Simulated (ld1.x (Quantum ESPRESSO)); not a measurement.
# Building the RRKJ potential for Ce (Z = 58) (PBEsol, scalar-relativistic).

* Element: cerium (Ce)
* Generator: ld1.x (Quantum ESPRESSO) 7.5
* Type: norm-conserving RRKJ (Kleinman–Bylander form)
* Functional: PBEsol
* Relativity: scalar-relativistic
* Frozen core: [Kr] 4d10
* Valence charge: 12
* Reference configuration: 4f0 5s2 5p6 5d2 6s2 6p0
* Partial waves: 5s (bound): rc 1.45 bohr; 5d (bound): rc 2.80 bohr; 4f (bound, empty): rc 1.40 bohr; 5p (bound): rc 2.75 bohr
* Local potential: the p channel
* Core correction: Bessel-smoothed model core inside 0.65 bohr
* rho0: 0.01

Occupied shells without a wave of their own: 6s. They enter only through the test configuration that unscreens the potential, and ld1.x also counts them in the model core charge.

(1) Does the generator finish with these settings?

## Answers

(1) No. ld1.x (Quantum ESPRESSO) 7.5 stopped with "run_pseudo: Errors in PS-KS equation": the pseudo-atom solver did not find the valence states with the expected number of nodes, which is the usual sign of a ghost state. Before that it printed "Warning: n=2, l=0 expected 1 nodes, found 2".

The run behind this lasted 0.79 s of wall time on one thread (processor not recorded).
